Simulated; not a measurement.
All-electron atom: Fe in [Ar] 3d6 4s2 (the NIST ground configuration). Calculated with a radial shooting solver on a logarithmic mesh with Libxc functionals: scalar-relativistic Kohn-Sham, LDA (Slater exchange, Perdew-Wang correlation), spin-polarised, spherical densities, point nucleus; open shells are filled with parallel spins first.

Normalised radial functions P(r) = r R(r), r in bohr:

r           3p up  3p down
0.004363   0.0039   0.0039
0.004998   0.0051   0.0050
0.005726   0.0065   0.0065
0.006561   0.0084   0.0084
0.007516   0.0109   0.0108
0.008681   0.0142   0.0141
0.009945   0.0182   0.0181
0.01139    0.0233   0.0231
0.01305    0.0298   0.0296
0.01496    0.0380   0.0377
0.01713    0.0483   0.0479
0.01963    0.0611   0.0606
0.02249    0.0770   0.0764
0.02577    0.0966   0.0958
0.02952    0.1204   0.1195
0.03382    0.1490   0.1479
0.03875    0.1831   0.1817
0.04439    0.2229   0.2212
0.05086    0.2686   0.2665
0.05827    0.3197   0.3172
0.06676    0.3752   0.3723
0.07648    0.4332   0.4298
0.08763    0.4907   0.4868
0.1004     0.5433   0.5389
0.115      0.5852   0.5805
0.1318     0.6095   0.6044
0.1522     0.6073   0.6019
0.1744     0.5701   0.5648
0.1998     0.4918   0.4867
0.2289     0.3678   0.3632
0.2622     0.1975   0.1938
0.3004    -0.0139  -0.0163
0.3442    -0.2545  -0.2553
0.3943    -0.5062  -0.5050
0.4517    -0.7458  -0.7425
0.5175    -0.9482  -0.9432
0.5929    -1.0909  -1.0850
0.6793    -1.1586  -1.1529
0.7783    -1.1469  -1.1427
0.8917    -1.0636  -1.0616
1.022     -0.9259  -0.9266
1.17      -0.7566  -0.7601
1.341     -0.5794  -0.5852
1.536     -0.4144  -0.4216
1.76      -0.2755  -0.2831
2.016     -0.1691  -0.1762
2.31      -0.0951  -0.1009
2.668     -0.0465  -0.0505
3.057     -0.0211  -0.0235
3.502     -0.0085  -0.0097
4.012     -0.0029  -0.0035
4.597     -0.0009  -0.0011
5.266     -0.0002  -0.0003
6.033     0.0000  -0.0001
6.912     0.0000  0.0000
7.919     0.0000  0.0000
9.073     0.0000  0.0000
10.39     0.0000  0.0000

3p up: eigenvalue -61.383 eV, 1 radial node at r = 0.298 bohr, <r> = 0.857 bohr, 90 % of the charge inside 1.32 bohr. 3p down: eigenvalue -57.365 eV, 1 radial node at r = 0.297 bohr, <r> = 0.863 bohr, 90 % of the charge inside 1.34 bohr.

Cost: the calculation behind this took 0.15 s on one thread (processor not recorded).
